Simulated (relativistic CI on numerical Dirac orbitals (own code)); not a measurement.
**Cn XLVIII: q coefficients and field-shift factors**

Calculated at this level of theory: Dirac-Coulomb-Breit CI, separate exchange-only KLI orbitals for each configuration, derivatives by finite differences, unscaled Slater integrals, QED left out (own radial code, finite nucleus).

CI space (outside the closed core [Kr] 4d10 4f14): 5s²5p³, 5s²5p²5d, 5s5p⁴, 5s²5p5d², 5p⁵, 5s²5p²5f, 5s5p³5d, 5s²5p5f². Levels of other configurations are missing.

With x = (α/α₀)² − 1 an excitation energy changes as ω = ω₀ + qx; K = 2q/ω₀ is the relative enhancement. Terms are leading LS components, so labels can repeat. The field-shift factor is F = δν/δ⟨r²⟩ for the transition from the lowest level.

Lowest level 5s²5p³ ²P°3/2.

```tsv
Level	ω₀ (cm⁻¹)	q (cm⁻¹)	K	F (GHz/fm²)
5s²5p²5d ²D3/2	1382056	85430	0.124	321
5s²5p²5d ²D5/2	1798785	466600	0.519	404
5s²5p³ ⁴S°3/2	2115796	3.806e+06	3.6	-7620
5s²5p³ ²D°5/2	2151847	3.79e+06	3.52	-7590
5s²5p³ ²P°1/2	2203634	3.798e+06	3.45	-7580
5s5p⁴ ⁴P5/2	3053113	4.026e+06	2.64	-33100
5s5p⁴ ²S1/2	3170408	4.021e+06	2.54	-32700
5s5p⁴ ²P3/2	3180071	3.993e+06	2.51	-31800
5s²5p²5f ²F°5/2	3462789	486500	0.281	483
5s²5p²5d ⁴F5/2	3495300	3.892e+06	2.23	-7280
5s²5p²5d ⁴D1/2	3500748	3.899e+06	2.23	-7330
5s²5p²5d ⁴F3/2	3502143	3.898e+06	2.23	-7540
5s²5p²5d ²G7/2	3535537	3.887e+06	2.2	-7230
5s²5p²5f ²F°7/2	3583241	572500	0.32	614
5s²5p²5d ²D5/2	3634771	3.846e+06	2.12	-7350
5s²5p²5d ²D3/2	3644128	3.837e+06	2.11	-8310
5s²5p²5d ²P1/2	3653922	3.844e+06	2.1	-7770
5s²5p²5d ⁴D7/2	3847545	4.265e+06	2.22	-7130
5s²5p²5d ²G9/2	3890017	4.248e+06	2.18	-7090
5s²5p²5d ²P3/2	3906771	4.278e+06	2.19	-7400
5s²5p²5d ²F5/2	3918949	4.271e+06	2.18	-7260
5s²5p²5d ⁴P5/2	3999597	4.254e+06	2.13	-7520
5s²5p²5d ²F7/2	4007659	4.258e+06	2.13	-7110
```

At this charge energies of transitions that change n are usually good to better than 1 %, and those within a shell (Δn = 0) to a few per cent.
